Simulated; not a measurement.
Reactions of `C[SiH](N)[TeH]`.

Computed with an electronic-structure code on PBE0-D4/def2-TZVP structures; ΔE is electronic, products minus reactants. CCSD(T)/CBS is the MP2 limit (def2-TZVPP, def2-QZVPP) plus CCSD(T) − MP2 in def2-TZVPP, frozen cores. This one scheme is used for every species. def2 core potentials past Kr. For I, Se, Te outer-core shells are correlated without core-valence functions, which leaves a few kJ/mol of doubt a bond. Scalar relativity is left out up to krypton. Each species was taken in one conformer, which may not be the lowest.

Task: Order these by ΔE at CCSD(T)/CBS, lowest first. (Estimate.)
A. `C[SiH](N)[TeH]` + `C#CN` → `NC#C[TeH]` + `C[SiH2]N`
B. `C[SiH](N)[TeH]` + `OC(=S)S` → `CSC(O)=S` + `N[SiH2][TeH]`
C. `C[SiH](N)[TeH]` + `OCS[SiH3]` → `COCS[SiH3]` + `N[SiH2][TeH]`
D. `C[SiH](N)[TeH]` + H₂Se → `C[SiH](N)[SeH]` + H₂Te
E. `C[SiH](N)[TeH]` + `CI` → `[TeH]CI` + `C[SiH2]N`
F. `C[SiH](N)[TeH]` + `OBS` → `OB[TeH]` + `C[SiH](N)S`
G. `C[SiH](N)[TeH]` + BH₃ → `B[TeH]` + `C[SiH2]N`

Result: G (-0.15 eV), D (-0.04 eV), F (+0.23 eV), B (+0.56 eV), C (+0.84 eV), A (+0.92 eV), E (+1.17 eV).

Largest T1 diagnostic: 0.017, for `OC(=S)S`.

Wall-clock times of runs on species here (3 to 13 atoms): PBE0-D4/def2-TZVPP single point (19 runs), 0.25 to 6.5 s each; CCSD(T)/def2-TZVPP single point (19 runs), 0.75 s to 3.1 min each. They ran on 2 to 4 threads of various AMD EPYC, Arm Neoverse and Intel Xeon processors (where recorded). Some hosts were shared, so the times are rough. The program was a development build.
